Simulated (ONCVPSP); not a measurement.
# Pseudopotential generation for I (Z = 53): ONCV, BLYP, scalar-relativistic.

ONCVPSP 4.0.1 input, shortened (lines: element, Z, core and valence counts, functional; n l f; lmax; l rc ep ncon nbas qcut; lloc lpopt rc5 dvloc0; l nproj debl; icmod fcfact rcfact), BLYP, scalar-relativistic:

```
  I 53.00    9    2  -106131      upf
    1    0    2.00
    2    0    2.00
    2    1    6.00
    3    0    2.00
    3    1    6.00
    3    2   10.00
    4    0    2.00
    4    1    6.00
    4    2   10.00
    5    0    2.00
    5    1    5.00
    1
    0    1.65    0.00    3    6    3.60
    1    1.00    0.00    4    7    9.10
    4    5    0.80   -1.00
    0    2    3.00
    1    2    1.50
    1    0.35    0.00
```

Problem. Is a potential produced?

Solution. No. ONCVPSP 4.0.1 stopped with "ERROR pspot: first pseudo wave function has node, program will stop": the optimised pseudo-wave of the first projector has a node, so the radial equation cannot be inverted for a potential. It happened in the p channel.

Timing: the ONCVPSP run behind this lasted 0.76 s of wall time on one thread (processor not recorded).
